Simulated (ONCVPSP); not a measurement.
**PBE ONCV dataset for thallium, scalar-relativistic all-electron reference.**

- Element: Tl (Z = 81)
- Generator: ONCVPSP 4.0.1
- Type: optimised norm-conserving Vanderbilt (ONCV)
- Functional: PBE
- Relativity: scalar-relativistic
- Frozen core: [Xe] 4f14 5d10
- Valence charge: 3
- Reference configuration: 6s2 (charge +1)
- Partial waves: 6s: rc 1.85 bohr, ncon 4, nbas 8, qcut 4.2 1/bohr, 2 projectors, debl 2.1 Ha; p scattering state at 0.4 Ha: rc 1.80 bohr, ncon 3, nbas 6, qcut 4.7 1/bohr, 2 projectors, debl 3.6 Ha
- Local potential: polynomial inside 1.25 bohr (lpopt 5, dvloc0 3 Ha)
- Core correction: polynomial model core, fcfact 0.25

Does the generator finish with these settings?

No. ONCVPSP 4.0.1 stopped with "ERROR pspot: first pseudo wave function has node, program will stop": the optimised pseudo-wave of the first projector has a node, so the radial equation cannot be inverted for a potential. It happened in the s channel.

The ONCVPSP run behind this lasted 0.35 s of wall time on one thread (processor not recorded).
